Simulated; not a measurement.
Cost against result

Saddle point of C₂H₉NSi, closed shell (C₂H₉NSi (CN[SiH2]C) → CH₄Si ([CH3][SiH]) + CH₅N ([CH3][NH2]) (still joined by a long Si–N bond); bonds formed: N2–H4; bonds broken: Si1–H4; bonds weakened to dative contacts: Si1–N2), PBE0-D4/def2-TZVP structure:

```xyz
13
angstrom
Si -0.5290 0.2732 0.9514
N 0.8260 0.0724 -0.3526
C 1.7549 -1.0203 -0.1829
H 0.9217 0.9458 0.6956
H -0.9274 -1.1379 1.3017
C -1.9531 0.9992 -0.0426
H 0.6568 0.3477 -1.3130
H 1.3154 -1.9838 -0.4679
H 2.6763 -0.8649 -0.7488
H 2.0169 -1.0872 0.8799
H -1.6847 1.9729 -0.4600
H -2.8255 1.1501 0.5993
H -2.2481 0.3329 -0.8601
```

Barriers are electronic and count from the start structure reached by relaxing down the imaginary mode.

Computed with an electronic-structure code (basis: as named in each row); correlated methods freeze the cores. B3LYP uses VWN-RPA correlation. Extrapolation: Hartree–Fock as exp(−7.88 √X), correlation as X^−2.97.

Times are rough, for one single point on 4 threads of a shared host (Arm Neoverse V2).

The estimate by CCSD(T) at an estimated basis limit (MP2 extrapolated from triple and quadruple zeta, plus CCSD(T) − MP2 in triple zeta) is 72.90 kcal/mol.

```tsv
method	basis	time (s)	barrier (kcal/mol)	method less estimate
HF	STO-3G	under 1	111.15	38.26
PBE-D4	STO-3G	under 1	73.26	0.36
SPW92	def2-SVP	under 1	56.69	-16.20
B3LYP-D4	6-31G	under 1	59.75	-13.15
PBE-D4	def2-SVP	under 1	60.43	-12.47
PBE0-D4	def2-SVP	under 1	67.29	-5.61
SPW92	def2-TZVPP	1	58.88	-14.02
PBE-D4	def2-TZVPP	2	62.38	-10.52
BLYP-D4	def2-TZVPP	2	65.69	-7.21
BHLYP-D4	def2-TZVPP	2	78.81	5.91
B3LYP-D4	def2-TZVPP	2	70.94	-1.96
PBE0-D4	def2-TZVPP	3	69.07	-3.82
CAM-B3LYP-D4	def2-TZVPP	3	74.07	1.18
wB97M-V	def2-SVP	4	70.36	-2.54
r2SCAN-D4	def2-TZVPP	4	68.07	-4.83
r2SCAN0-D4	def2-TZVPP	4	72.58	-0.32
CCSD(T)	def2-SVP	4	72.33	-0.57
B2PLYP	def2-TZVPP	6	72.58	-0.32
RPA on PBE	def2-TZVPP	6	71.37	-1.53
PBE-QIDH	def2-TZVPP	6	73.97	1.07
wB97X-V	def2-TZVPP	7	74.64	1.74
wB97M-V	def2-TZVPP	8	72.59	-0.31
B97M-V	def2-TZVPP	9	69.57	-3.33
MP2	def2-QZVPP	28	73.24	0.34
CCSD(T)	def2-TZVPP	130	73.02	0.12
```

All methods are single points on the PBE0-D4 structures.

The T1 diagnostic stays at or below 0.012. The restricted Hartree–Fock reference is unstable towards an unrestricted one at one or more of these structures.

Losses and insertions of silylenes and their heavier kin drive the gas-phase chemistry of silicon and germanium vapour deposition.

Labels in which every atom is bracketed show which atoms are joined, not bond orders.
